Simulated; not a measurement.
The mean radii <r> (bohr) of the occupied orbitals of an atom or ion are listed with their occupations. All-electron calculation, Dirac Kohn-Sham, exchange-only PBE, spin-unpolarised, spherical densities, finite nucleus; Fermi nuclear charge, rms radius of each element as measured or else 0.836 A^(1/3) + 0.57 fm. Program: a radial shooting solver on a logarithmic mesh with Libxc functionals.

orbital  occ.      <r>
1s1/2       2  0.01162
2s1/2       2  0.04783
2p1/2       2  0.03803
2p3/2       4  0.04970
3s1/2       2   0.1242
3p1/2       2   0.1157
3p3/2       4   0.1357
3d3/2       4   0.1162
3d5/2       6   0.1218
4s1/2       2   0.2522
4p1/2       2   0.2469
4p3/2       4   0.2769
4d3/2       4   0.2638
4d5/2       2   0.2716

Name the element and its charge. Open shells, if any, fill j = l - 1/2 first.

Answer. Z = 102, nobelium, charge +60: No60+ in [Kr] 4d6. The 1s radius gives Z: for a bare nucleus <r> = (2 gamma + 1)/(2Z) with gamma = sqrt(1 - (Z/c)^2), 0.01145 bohr for Z = 102, and screening makes it slightly larger (0.01162 here). The occupations add up to 42, and the charge is Z minus that.

Run time: the run behind this took 0.1 s of wall time on one thread (processor not recorded).
